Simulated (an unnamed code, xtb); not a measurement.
# Two structures of C2H3FLi

Structure I: a doublet given by its coordinates. Structure II: a doublet given by its coordinates. Both are isolated molecules in the gas phase, relaxed with B3LYP-D3(BJ)/def2-SVP.

I (Å):

| atom | x (Å) | y (Å) | z (Å) |
| --- | --- | --- | --- |
| C | -0.6792 | 0.4806 | -0.3354 |
| C | 0.4749 | 0.6938 | -0.9252 |
| F | 0.2740 | -1.0800 | 1.9237 |
| Li | 1.1969 | -0.0818 | 1.1361 |
| H | -1.5561 | 1.1134 | -0.5618 |
| H | 0.9110 | 1.2970 | -1.7225 |
| H | -0.7974 | -0.2879 | 0.4606 |

Close contacts (Å): C1–C2 1.31, C1–Li4 2.45, C2–Li4 2.32, F3–Li4 1.57, C1–H5 1.10, C1–H7 1.11, C2–H6 1.09, Li4–H7 2.12.

II (Å):

```yaml
atoms:
  - { symbol: C, position_ang: [0.0971, -0.2970, -0.6389] }
  - { symbol: C, position_ang: [1.1080, -0.1946, 0.3473] }
  - { symbol: F, position_ang: [1.3577, 1.2027, 0.6844] }
  - { symbol: Li, position_ang: [-0.4329, 0.7823, 1.0806] }
  - { symbol: H, position_ang: [0.0762, 0.4188, -1.4795] }
  - { symbol: H, position_ang: [-0.1993, -1.3172, -0.9050] }
  - { symbol: H, position_ang: [2.0117, -0.7785, 0.5537] }
```

Close contacts (Å): C1–C2 1.42, C1–Li4 2.10, C2–F3 1.46, C2–Li4 1.97, F3–Li4 1.88, C1–H5 1.10, C1–H6 1.10, C2–H7 1.10.

Question: Estimate which is lower in electronic energy at CCSD(T)/def2-SVP, and by roughly how much.

Answer: The CCSD(T)/def2-SVP calculation puts structure I lower, by 21.3 kcal/mol.

Level by level:

```json
{"level": "B3LYP-D3(BJ)/def2-SVP", "geometry": "B3LYP-D3(BJ)/def2-SVP", "E(II) − E(I) (kcal/mol)": "+16.0", "departure from the last row (kcal/mol)": "−5.3", "job, with rough time for the two": "optimisation, 6.6 min"}
{"level": "HF/def2-SVP", "geometry": "B3LYP-D3(BJ)/def2-SVP", "E(II) − E(I) (kcal/mol)": "+29.9", "departure from the last row (kcal/mol)": "+8.7", "job, with rough time for the two": "part of the CCSD(T) run"}
{"level": "MP2/def2-SVP", "geometry": "B3LYP-D3(BJ)/def2-SVP", "E(II) − E(I) (kcal/mol)": "+15.6", "departure from the last row (kcal/mol)": "−5.7", "job, with rough time for the two": "part of the CCSD(T) run"}
{"level": "CCSD(T)/def2-SVP", "geometry": "B3LYP-D3(BJ)/def2-SVP", "E(II) − E(I) (kcal/mol)": "+21.3", "departure from the last row (kcal/mol)": "", "job, with rough time for the two": "single point, 46 s"}
```

None of the levels shown reverses the order. The largest departure from CCSD(T)/def2-SVP is that of HF/def2-SVP, 8.7 kcal/mol. Levels run at GFN2-xTB geometries aren't shown. MP2 in a larger basis moves the difference by −0.2 kcal/mol, a step that isn't added because spin contamination makes open-shell MP2 unreliable in this search.

With harmonic frequencies from B3LYP-D3(BJ)/def2-SVP (ideal gas, rigid rotor, one conformer each, 298.15 K, 1 atm): on the last row, ΔE + ΔZPE = +22.2, ΔH = +21.6, ΔG = +23.5 kcal/mol.

Open shells are spin-unrestricted, with notable spin contamination under HF/def2-SVP, MP2/def2-SVP, CCSD(T)/def2-SVP. The correlated steps freeze 3 core orbitals; the last core shell of Li is correlated, in a basis made for valence electrons. Programs: unnamed code; the last row on 1 thread of AMD EPYC (Zen 3) on a shared host.

Run times: 14 timed runs behind this (inputs of 7 atoms), on one thread of AMD EPYC (Zen 3). The machines were shared with other jobs. The unnamed code was a development build.
